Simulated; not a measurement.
Consider the formal exchange of groups at a C–Si bond: `C[SiH]1SS1` + `FC[SiH3]` → `C[SiH2]CF` + `[SiH2]1SS1`.

Gas-phase electronic energies from the program, PBE0-D4/def2-TZVP geometries. CBS: MP2 limit from def2 TZ/QZ plus the TZ coupled-cluster correction, frozen cores. This one scheme is used for every species. DFT in def2-TZVPP. One conformer a species, not always the lowest.

| species | ωB97M-V energy (Eh) |
| --- | --- |
| `C[SiH]1SS1` | -1126.40221 |
| `FC[SiH3]` | -430.41661 |
| `C[SiH2]CF` | -469.73943 |
| `[SiH2]1SS1` | -1087.07545 |

(1) Work out ΔE.

Largest T1 diagnostic among the species: 0.013.

Results:

(1) ΔE = (-469.73943) + (-1087.07545) − (-1126.40221) − (-430.41661) = 0.00394 Eh = +10.3 kJ/mol. CCSD(T)/CBS gives +9.8 kJ/mol.

Leaving LDA and LC-ωPBE aside and taking each functional with its dispersion term where it has one, the values, not all of them listed here, spread over 1.2 kJ/mol, from ωB97X-V to revPBE-D4.

Wall times of runs on species here: PBE0-D4/def2-TZVP vibrational analysis (4 runs), 19 s to 3.1 min each. They ran on 2 threads of Arm Neoverse V1 or Arm Neoverse V2. Shared hosts; development build.
